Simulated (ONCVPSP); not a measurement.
## Plane-wave convergence, ONCV potential for Lu (Z = 71)

ONCVPSP 4.0.1 input, shortened (lines: element, Z, core and valence counts, functional; n l f; lmax; l rc ep ncon nbas qcut; lloc lpopt rc5 dvloc0; l nproj debl; icmod fcfact rcfact), PBE, scalar-relativistic:

```
  Lu 71.00   10    5        4      upf
    1    0    2.00
    2    0    2.00
    2    1    6.00
    3    0    2.00
    3    1    6.00
    3    2   10.00
    4    0    2.00
    4    1    6.00
    4    2   10.00
    4    3   14.00
    5    0    2.00
    5    1    6.00
    5    2    1.00
    6    0    1.75
    6    1    0.25
    2
    0    2.15    0.00    4    7    6.90
    1    2.30    0.00    5    8    6.80
    2    2.65    0.00    3    7    6.50
    4    5    1.85    2.00
    0    2    2.40
    1    2    1.90
    2    2    3.50
    1    0.60    0.00
```

Task: For each optimised wave give the share of its norm inside rc, the residual kinetic energy above qcut (Ha) and the cutoffs (Ha) for errors of 10, 1, 0.1 and 0.01 mHa per electron.

Result:

| wave | norm inside rc | residual KE | 10 mHa | 1 mHa | 0.1 mHa | 0.01 mHa |
| --- | --- | --- | --- | --- | --- | --- |
| 5s | 0.981 | 6.2e-08 | 8.4 | 13.1 | 16.2 | 18.7 |
| 6s | 0.096 | 9.6e-08 | 3.9 | 12.2 | 16.1 | 19.1 |
| 5p | 0.948 | 4.2e-07 | 7.0 | 9.1 | 15.6 | 19.2 |
| 6p | 0.031 | 1.4e-07 | 4.5 | 6.8 | 9.3 | 17.1 |
| 5d | 0.540 | 1.2e-09 | 7.4 | 10.4 | 13.0 | 15.2 |
| d projector 2 | 0.203 | 1.8e-07 | 11.1 | 13.9 | 15.7 | 16.8 |

The occupied waves need 13 Ha and 16 Ha for 1 and 0.1 mHa.

The ONCVPSP run behind this took 7.1 s of wall time on one thread (processor not recorded).
